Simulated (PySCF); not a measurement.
A species of formula C7H8F2 has this rotational fingerprint, computed with CAM-B3LYP/def2-SVPD in PySCF (dipole) on a GFN2-xTB geometry, gas phase:

* Rotational constants: A = 3379, B = 1120, C = 1025 MHz
* Dipole components: |μa| = 0.25 D, |μb| = 0.23 D, |μc| = 0.78 D
* Inertial defect: -107.67 u·Å²
* κ: -0.92

**Question.** Which candidate fits, each taken in the one conformer that was computed?
A. `[CH:1]#[C:2][CH2:3][C:4](=[CH2:5])[CH2:6][CH:7]([F:8])[F:9]` with C2–C3–C4–C5 -88°, C3–C4–C6–C7 -60°, C4–C6–C7–F8 -161°
B. `[CH:1]#[C:2][CH2:3][C@@H:4]([CH3:5])[CH:6]=[C:7]([F:8])[F:9]` with C2–C3–C4–C5 -60°, C3–C4–C6–C7 116°
C. `[CH2:1]=[CH:2][CH2:3]/[CH:4]=[CH:5]\[C:6]([F:7])=[CH:8]\[F:9]` with C1–C2–C3–C4 116°, C2–C3–C4–C5 -115°, C4–C5–C6–F7 0°
D. `[CH:1]#[C:2][C@@:3]1([F:4])[CH2:5][CH2:6][C@H:7]1[CH2:8][F:9]` with C6–C7–C8–F9 -74°, C2–C3–C5–C6 107°, C3–C5–C6–C7 12°, C5–C6–C7–C8 -132°, C2–C3–C7–C6 -105°
E. `[CH:1]#[C:2][C@@H:3]1[CH2:4][CH2:5][C@@H:6]([F:7])[C@@H:8]1[F:9]` with C2–C3–C4–C5 -165°, C3–C4–C5–C6 34°, C4–C5–C6–F7 -132°, C5–C6–C8–F9 105°
F. `[CH3:1][C@:2]1([F:3])[CH:4]=[CH:5][C:6]([F:7])=[CH:8][CH2:9]1` with C1–C2–C4–C5 -95°, C4–C5–C6–F7 171°, C6–C8–C9–C2 25°, C1–C2–C9–C8 85°

**Answer.** F. It is C[C@]1(F)C=CC(F)=CC1, a near-prolate asymmetric top, point group C1. The candidates at the same level (rigid rotor, commonest isotopes):

```json
{"SMILES": "C#CCC(=C)CC(F)F", "A (MHz)": "2078", "B (MHz)": "1276", "C (MHz)": "927.3", "μa (D)": "1.72", "μb (D)": "1.56", "μc (D)": "0.20", "Δ (u·Å²)": "-94.28", "point group": "C1", "rotor": "asymmetric top"}
{"SMILES": "C#C[C@@H]1CC[C@@H](F)[C@@H]1F", "A (MHz)": "3011", "B (MHz)": "1164", "C (MHz)": "997.8", "μa (D)": "0.12", "μb (D)": "1.70", "μc (D)": "0.14", "Δ (u·Å²)": "-95.44", "point group": "C1", "rotor": "asymmetric top"}
{"SMILES": "C[C@]1(F)C=CC(F)=CC1", "A (MHz)": "3379", "B (MHz)": "1120", "C (MHz)": "1025", "μa (D)": "0.25", "μb (D)": "0.23", "μc (D)": "0.78", "Δ (u·Å²)": "-107.67", "point group": "C1", "rotor": "near-prolate asymmetric top"}
{"SMILES": "C#CC[C@@H](C)C=C(F)F", "A (MHz)": "2697", "B (MHz)": "871.0", "C (MHz)": "773.9", "μa (D)": "1.56", "μb (D)": "0.77", "μc (D)": "0.10", "Δ (u·Å²)": "-114.57", "point group": "C1", "rotor": "asymmetric top"}
{"SMILES": "C=CC/C=C\\C(F)=C\\F", "A (MHz)": "3566", "B (MHz)": "748.9", "C (MHz)": "669.4", "μa (D)": "1.00", "μb (D)": "2.29", "μc (D)": "0.74", "Δ (u·Å²)": "-61.67", "point group": "C1", "rotor": "near-prolate asymmetric top"}
{"SMILES": "C#C[C@@]1(F)CC[C@H]1CF", "A (MHz)": "2150", "B (MHz)": "1247", "C (MHz)": "1044", "μa (D)": "0.88", "μb (D)": "0.27", "μc (D)": "1.80", "Δ (u·Å²)": "-156.67", "point group": "C1", "rotor": "asymmetric top"}
```

`C=CC/C=C\C(F)=C\F` has C 35 % too low; `C#CCC(=C)CC(F)F` has A 38 % too low; `C#CC[C@@H](C)C=C(F)F` has C 25 % too low; `C#C[C@@]1(F)CC[C@H]1CF` has A 36 % too low; `C#C[C@@H]1CC[C@@H](F)[C@@H]1F` has A 11 % too low. No structure here is proved a minimum.

Cost: 6 timed runs behind this (TDDFT CAM-B3LYP/def2-SVPD; inputs of 17 atoms) took 87 s to 2.5 min of wall time each (median 2.3 min), on one thread of various Arm Neoverse and Intel Xeon processors. The hosts were shared with other jobs.
